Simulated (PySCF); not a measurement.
## Input and output

[Hg(mal)]+ (singlet). PySCF 2.14.0, RKS PBE0, Hg def2-TZVP with ECP60, O def2-TZVP, C def2-TZVP, H def2-TZVP; non-relativistic Hamiltonian with scalar-relativistic core potentials where named; density fitting; no spin-orbit coupling. Purpose: basis and core treatment small-core/TZVP.

```python
mol = gto.M(atom='''
Hg    -0.00000     0.00000    -0.49511
O      1.62202    -0.00000     0.90169
O     -1.62202     0.00000     0.90169
C      1.26996    -0.00000     2.13276
C     -1.26996     0.00000     2.13276
C     -0.00000     0.00000     2.71703
H      2.13978    -0.00000     2.81599
H     -2.13978     0.00000     2.81599
H     -0.00000     0.00000     3.80886''',
    basis={'Hg': 'def2-TZVP', 'O': 'def2-TZVP', 'C': 'def2-TZVP', 'H': 'def2-TZVP'},
    ecp={'Hg': 'def2-TZVP'},
    charge=1, spin=0)
mf = dft.RKS(mol, xc='PBE0')
mf.grids.atom_grid = (75, 302)
mf = mf.density_fit()  # fitting sets: Hg def2-universal-JKFIT, O def2-universal-JKFIT, C def2-universal-JKFIT, H def2-universal-JKFIT
mf.conv_tol = 1e-08; mf.max_cycle = 55
mf.kernel(dm0)  # dm0: free metal ions and neutral atoms
mf.nuc_grad_method().kernel()
```

Run from Python with OMP_NUM_THREADS=2; the lines above give its settings. Where DIIS fails, smearing, a level shift and second-order steps follow.
It took 16 s on 2 threads of Arm Neoverse V2 (shared host).

Task: Where do the frontier levels lie, over both spins?

Result: HOMO -12.29 eV, LUMO -10.01 eV. 

Task: What are the Mulliken charges and spins?

Result: 
| atom | charge (e) | spin (e) |
| --- | --- | --- |
| Hg1 | 1.082 | 0.000 |
| O2 | -0.416 | 0.000 |
| O3 | -0.416 | 0.000 |
| C4 | 0.249 | 0.000 |
| C5 | 0.249 | 0.000 |
| C6 | -0.311 | 0.000 |
| H7 | 0.187 | 0.000 |
| H8 | 0.187 | 0.000 |
| H9 | 0.190 | 0.000 |

Task: What forces act on the atoms (eV/Å)?

Result: 
```
Hg   0.00  0.00  0.51
O   -0.03  0.00 -0.10
O    0.03  0.00 -0.10
C   -0.20  0.00  0.17
C    0.20  0.00  0.17
C    0.00  0.00  0.08
H   -0.25  0.00 -0.20
H    0.25  0.00 -0.20
H    0.00  0.00 -0.32
```
Forces carry noise of the integration grid, about 0.01 to 0.03 eV/Å.

The geometry was relaxed with PBE0 (Hg def2-SVP with ECP60, O def2-SVP, C def2-SVP, H def2-SVP).
